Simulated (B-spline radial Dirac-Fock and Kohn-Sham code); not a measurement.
# Run log: Bk

ΔSCF core binding energies without Breit or QED terms, calculated with a radial atomic solver.

Input (task.json):

```json
{"items": [{"Z": 97, "q": 0, "cfg": [[1, 0, 2], [2, 0, 2], [2, 1, 6], [3, 0, 2], [3, 1, 6], [3, 2, 10], [4, 0, 2], [4, 1, 6], [4, 2, 10], [4, 3, 14], [5, 0, 2], [5, 1, 6], [5, 2, 10], [5, 3, 9], [6, 0, 2], [6, 1, 6], [7, 0, 2]], "A": 247, "rrms": 5.8153, "do": "settings", "holes": ["K", "L3", "M5"],
  "settings": [{"rel": "dirac", "method": "hf", "nuc": "fermi", "radius_factor": 1.0, "rmax": 45.0, "h": 0.5, "order": 8, "points": 10, "c_factor": 1.0, "maxit": 60, "damp": 0.5, "ndamp": 3, "tol": 1e-08}]}]}
```

Command: `python xray2_run.py task.json out`

Ground-state iterations:

```
iter   energy (Ha)        error
   1   -32152.82406211  6.85e+00
   2   -32168.99421994  1.50e+00
   3   -32180.18823130  3.76e-01
   4   -32181.28018695  1.18e-01
   5   -32181.48503708  5.51e-02
   6   -32181.50609160  2.24e-02
   7   -32181.50893548  8.04e-03
   8   -32181.51009061  4.74e-03
   9   -32181.51028109  3.14e-04
  10   -32181.51028621  8.29e-05
  11   -32181.51028645  2.08e-05
  12   -32181.51028646  1.25e-06
  13   -32181.51028646  3.06e-07
```

The ground state converged in 13 iterations, with total energy -32181.51029 Ha, virial ratio 1.79363 and highest orbital energy -5.33 eV. ΔSCF binding energies: K (1s) 132445.0 eV, L3 (2p3/2) 19511.2 eV, M5 (3d5/2) 4143.9 eV.
